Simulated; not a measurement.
Q: Charge is removed step by step from the 7s1/2 level of Db, starting from [Rn] 5f14 6d3 7s2. Code: a radial shooting solver on a logarithmic mesh with Libxc functionals. Model: Dirac Kohn-Sham, LDA (Slater exchange, Perdew-Wang correlation), spin-unpolarised, spherical densities, finite nucleus; open shells fill j = l - 1/2 first; Fermi nuclear charge, rms radius 5.96 fm (estimated from 0.836 A^(1/3) + 0.57 fm). At the starting occupation the eigenvalue is -6.293 eV. Estimate the energy to remove one whole electron from this level, the eigenvalue at the end, and how far E(n) bends from a straight line.

A: Delta-SCF 9.478 eV; final eigenvalue -12.796 eV; the deviation from the straight line is -0.814 eV at 0.5 electron removed, the largest on the grid computed. Slater's transition state (half an electron removed) gives 9.445 eV. Integrating minus the eigenvalue over the occupation (Janak's theorem) gives 9.478 eV. The mean slope of the eigenvalue, de/dn, is 6.50 eV per electron.

Cost: 9 timed runs behind this took 0.28 to 0.29 s of wall time each (median 0.28 s), on one thread of Arm Neoverse N1. The hosts were shared with other jobs.
